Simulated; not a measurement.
Species: Ga13Sb13H30 nanodot, charge 0, multiplicity 1, gas phase. Level: PBE-D3(BJ)/def2-SVP. def2 core potentials replace the inner electrons of Sb. The geometry has C3v symmetry (within 0.05 Å) and had no frequency check at the DFT level, so a distortion to lower symmetry isn't ruled out. 1 Ha = 27.2114 eV.

| state (all at the geometry of the parent) | total energy (Ha) |
|---|---|
| parent, N electrons | -28158.04948 |
| N − 1 electrons | -28157.79255 |
| N + 1 electrons | -28158.10238 |

The Kohn–Sham HOMO–LUMO gap of the parent is 3.08 eV, and the atom farthest from the centroid lies 6.8 Å from it.

Problem. Work out the vertical ionisation energy, the vertical electron affinity and the fundamental gap. Read what the fundamental gap exceeds the Kohn–Sham gap by as a charging energy e²/C, and give C and the radius of a conducting sphere of that capacitance.

Solution. IE = E(N − 1) − E(N) = 0.25693 Ha = 6.99 eV. EA = E(N) − E(N + 1) = 0.05290 Ha = 1.44 eV. Both are measured against an electron at rest far away. Fundamental gap IE − EA = 5.55 eV. The basis has no diffuse functions, which puts the anion too high, so the affinity is too small and the gap too large. Charging energy U = 5.55 − 3.08 = 2.47 eV. C = e²/U = 0.1602 aF·eV / 2.47 eV = 0.065 aF. A sphere has C = 4πε₀R, so R = 14.40 eV·Å / U = 5.8 Å, against 6.8 Å to the farthest nucleus. The reading is a model: it holds as far as a semilocal functional adds the electron as a classical charge, and a dielectric around the species lowers U.
